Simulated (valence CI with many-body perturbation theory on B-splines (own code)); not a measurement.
# Which ion has this spectrum?

A relativistic CI+MBPT calculation for an atom or ion with 33 electrons gives these levels (eV):

| J | Parity | E | g |
| --- | --- | --- | --- |
| 3/2 | odd | 0.00 | 1.33 |
| 3/2 | even | 278.57 | 0.78 |
| 5/2 | even | 427.25 | 1.19 |
| 3/2 | odd | 713.65 | 1.46 |
| 5/2 | odd | 718.71 | 1.08 |
| 5/2 | odd | 729.36 | 0.95 |
| 1/2 | odd | 733.83 | 0.65 |
| 7/2 | odd | 773.26 | 1.13 |
| 5/2 | even | 911.75 | 1.46 |
| 1/2 | even | 937.59 | 2.00 |
| 3/2 | even | 939.19 | 1.18 |
| 5/2 | even | 989.88 | 0.96 |
| 3/2 | even | 991.68 | 0.89 |
| 1/2 | even | 991.71 | 0.19 |

The energies are calculated, and their last digits are not significant.

Problem. Which is it?
A. Rf71+
B. Db72+
C. Sg73+
D. Bh74+

Solution. D. Bh74+, ground level (4s^2 4p1/2^2 4p3/2) J=3/2.

Run time: the run behind this took 5.8 min (wall time) on one thread of AMD EPYC 7R43 (Zen 3). The host was shared, so the time is rough.
